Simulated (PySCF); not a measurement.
Al2(mu-Cl)2(OH)4 (Al₂Cl₂H₄O₄), SMILES [OH][Al]([OH])[Cl].[OH][Al]([Cl])[OH] (of the two monomers; the molecule is their bridged dimer), neutral, multiplicity 1. Atoms are numbered in the order given.

```xyz
12

Al     1.6276     0.0028     0.0000
Al    -1.6276    -0.0028     0.0000
Cl     0.0000     0.0000    -1.6265
O      2.3589    -1.5284     0.0000
H      3.3104    -1.6629     0.0000
O      2.5377     1.4316     0.0000
H      2.2320     2.3413     0.0000
Cl     0.0000     0.0000     1.6265
O     -2.5377    -1.4316     0.0000
H     -2.2320    -2.3413     0.0000
O     -2.3589     1.5284     0.0000
H     -3.3104     1.6629     0.0000
```
Charge 0, spin multiplicity 1.

Geometry optimised at B3LYP-D3(BJ)/def2-SVP. The isomer is the one that the SMILES or the coordinates give; other isomers of the formula were not compared. The values are those of a single conformer.

These are PBE0/pcSseg-1 (PySCF) values and carry that method's errors.

GIAO shieldings, no solvent; atoms listed in one row are averaged. δ = σ(ref) − σ: ³⁵Cl against HCl (σ = 945.9 ppm); ¹⁷O against H2O (σ = 334.2 ppm); ¹H against TMS (σ = 31.56 ppm), references at their B3LYP-D3(BJ)/def2-TZVP geometries, non-relativistic (without spin–orbit terms, shifts of atoms bonded to Cl or Br come out too high).

### Question
Estimate the chemical shifts. (Estimate from the structure and the level; the computed values follow.)

### Answer

| nucleus | atoms | count | δ (ppm) |
|---|---|---|---|
| ³⁵Cl | Cl3, Cl8 | 2 | 64.9 |
| ¹⁷O | O9, O6 | 2 | 28.6 |
| ¹⁷O | O11, O4 | 2 | 18.1 |
| ¹H | H10, H7 | 2 | 2.05 |
| ¹H | H12, H5 | 2 | 1.74 |
